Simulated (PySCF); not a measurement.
## Electric field gradients and quadrupole coupling constants

Species: C₅H₁₅AlO.
SMILES with atom numbers: `[CH3:1][CH:2]([CH3:3])[CH2:4][O+:5]([CH3:6])[AlH3-:7]` (hydrogens: H8, H9, H10 on C1; H11 on C2; H12, H13, H14 on C3; H15, H16 on C4; H17, H18, H19 on C6; H20, H21, H22 on Al7)

Structure used (PBE0-D3(BJ)/def2-SVP), in Å, numbered top down from 1:
```xyz
22
C5H15AlO angstrom
C     -1.307   -1.163   -0.516
C     -1.126    0.306   -0.159
C     -2.380    0.906    0.466
C      0.048    0.534    0.778
O      1.285    0.045    0.238
C      1.857   -1.092    0.865
Al     2.063    0.812   -1.425
H     -2.165   -1.294   -1.193
H     -0.422   -1.562   -1.034
H     -1.498   -1.774    0.383
H     -0.905    0.862   -1.088
H     -3.238    0.807   -0.214
H     -2.642    0.393    1.407
H     -2.253    1.977    0.689
H     -0.116    0.033    1.746
H      0.191    1.610    0.963
H      2.046   -0.879    1.929
H      1.195   -1.965    0.767
H      2.812   -1.289    0.363
H      3.615    0.593   -1.079
H      1.441    2.287   -1.305
H      1.443   -0.148   -2.556
```

Field gradients from the PBE0/pcSseg-1 density (PySCF, non-relativistic), principal values in atomic units, ordered |Vxx| ≤ |Vyy| ≤ |Vzz|:

| atom | Vxx | Vyy | Vzz |
| --- | --- | --- | --- |
| O5 | 0.3001 | 1.7931 | -2.0932 |
| Al7 | -0.4773 | -0.5113 | 0.9886 |

Problem. Find the asymmetry η = (Vxx − Vyy)/Vzz and the couplings χ = eQV/h (234.96 MHz × Q in barn × V in au), with Q(17O) = −0.0256 b, Q(27Al) = 0.1466 b.

Solution. 
```json
{"atom": "O5", "environment": "oxygen bonded to Al and 2 C", "nucleus": "17O", "η": "0.71", "χzz (MHz)": "12.59", "χxx (MHz)": "-1.81", "χyy (MHz)": "-10.79"}
{"atom": "Al7", "environment": "aluminium bonded to O and 3 H", "nucleus": "27Al", "η": "0.03", "χzz (MHz)": "34.05", "χxx (MHz)": "-16.44", "χyy (MHz)": "-17.61"}
```

The gradient is axial or nearly so (η below 0.05) at Al7. The tensor is traceless: Vxx + Vyy + Vzz = 0.

Problem. What is Vzz at Al7 in SI units (1 au = 9.71736 × 10²¹ V/m²)?

Solution. 0.9886 au = 9.607 × 10²¹ V/m².

Were the hydrogens deuterons (Q(2H) = 0.00286 b), χzz would run from 70 kHz (H20, H21 and H22) to 197 kHz (H12 and H8).

Geometry: PBE0-D3(BJ)/def2-SVP, one conformer, isolated molecule. A larger basis could move these couplings by a tenth or more.

The PBE0/pcSseg-1 NMR shielding run behind this (22 atoms in its input) needed 47 s of wall time on one thread of Arm Neoverse V1, with a peak memory of 0.94 GiB. The host was shared with other jobs.
